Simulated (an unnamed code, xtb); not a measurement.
Isomers of C5H6FOS+ in order of energy

3 gas-phase structures of C5H6FOS+, from a drawn sample of its isomers (lower ones may exist). Each was relaxed with GFN2-xTB; where two conformers were screened, the lower at r2SCAN-D4/def2-SVP is listed:

A. `CCc1s[cH+]oc1F`, a singlet
B. `C[C@H](F)c1cs[cH+]o1`, a singlet
C. `CCc1o[cH+]sc1F`, a singlet

Question: Make a reasoned guess at their ranking by r2SCAN-D4/def2-SVP single-point energy.

Answer: Calculated order at r2SCAN-D4/def2-SVP: B (0.0), A (2.6), C (7.0) kcal/mol.

Energies above the lowest of each column, in kcal/mol; the last columns are at B3LYP/def2-SVP geometries:

```json
{"structure": "B", "GFN2-xTB": "0.0", "HF/STO-3G": "2.1", "r2SCAN-D4/def2-SVP": "0.0", "B3LYP/def2-SVP": "0.0", "CCSD(T)/def2-SVP + ΔMP2/def2-TZVPP": "0.0"}
{"structure": "A", "GFN2-xTB": "4.1", "HF/STO-3G": "1.7", "r2SCAN-D4/def2-SVP": "2.6", "B3LYP/def2-SVP": "3.9", "CCSD(T)/def2-SVP + ΔMP2/def2-TZVPP": "6.1"}
{"structure": "C", "GFN2-xTB": "5.2", "HF/STO-3G": "0.0", "r2SCAN-D4/def2-SVP": "7.0", "B3LYP/def2-SVP": "7.3", "CCSD(T)/def2-SVP + ΔMP2/def2-TZVPP": "10.0"}
```

CCSD(T)/def2-SVP + ΔMP2/def2-TZVPP puts B lowest; HF/STO-3G picks C. Flexible structures stand in one conformer each, not always the lowest. ΔMP2 is the change of the MP2 energy from the smaller to the larger basis.

Programs: unnamed code, xtb 6.7.1.

Wall time of the runs with 14 atoms in the input: unnamed code (15 runs), 0.2 to 68 s each. They ran on 4 threads of Intel Xeon Platinum 8375C (Ice Lake). The hosts were shared, so the times are rough. The unnamed code was a development build.
